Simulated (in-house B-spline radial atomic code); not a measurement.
## No²⁺: [Rn] 5f14

Computed with an all-electron radial atomic-structure program (B-spline basis): Dirac-Kohn-Sham PBE, spherical fractional occupations, Fermi nucleus of rms radius 5.89892 fm.

Z_r = [3n² - l(l+1)]/(2<r>); Z_e = n√(-2ε); the last column is Slater's effective charge. Values are occupation-weighted means over j. An effective charge above Z reflects the relativistic contraction of the inner shells.

```tsv
shell	electrons	ε (eV)	<r> (bohr)	Z_r	Z_e	Slater
1s	2	-149480	0.01162	129.06	104.82	101.70
2s	2	-29090	0.04784	125.41	92.48	97.85
2p	6	-23880	0.04584	109.08	83.79	97.85
3s	2	-7583.1	0.1253	107.71	70.82	90.75
3p	6	-6142.8	0.1308	95.58	63.74	90.75
3d	10	-4801.3	0.1216	86.35	56.36	80.85
4s	2	-2050	0.27	88.88	49.10	74.25
4p	6	-1573.3	0.2928	78.54	43.01	74.25
4d	10	-1079.5	0.3058	68.67	35.63	62.85
4f	14	-630.25	0.2951	61.00	27.22	51.45
5s	2	-484.13	0.5464	68.63	29.83	44.35
5p	6	-327.94	0.6163	59.22	24.55	44.35
5d	10	-160.84	0.7177	48.07	17.19	30.85
6s	2	-78.386	1.209	44.65	14.40	12.35
6p	6	-42.676	1.538	34.46	10.63	12.35
5f	14	-20.681	1.054	29.89	6.16	19.45
```

The least bound orbital is 5f7/2 at -19.68 eV, while the most diffuse is 6p3/2 (<r> = 1.634 bohr against 1.072 bohr): energy order and size order differ.

Spin-orbit splittings of the orbital energies (j = l + 1/2 above j = l - 1/2 when positive): 2p 6486 eV, 3p 1534 eV, 3d 290 eV, 4p 420.2 eV, 4d 73.7 eV, 4f 20.71 eV, 5p 110.6 eV, 5d 16.21 eV, 6p 16.59 eV, 5f 2.342 eV.

For the 1s electron the small component carries 16.3 % of the norm, the zero-frequency Breit interaction raises the level by 739.6 eV, self-energy by 541.8 eV, and vacuum polarisation lowers it by 159.5 eV.

Run time: the calculation behind this took 1.2 s of wall time on one thread (processor not recorded).
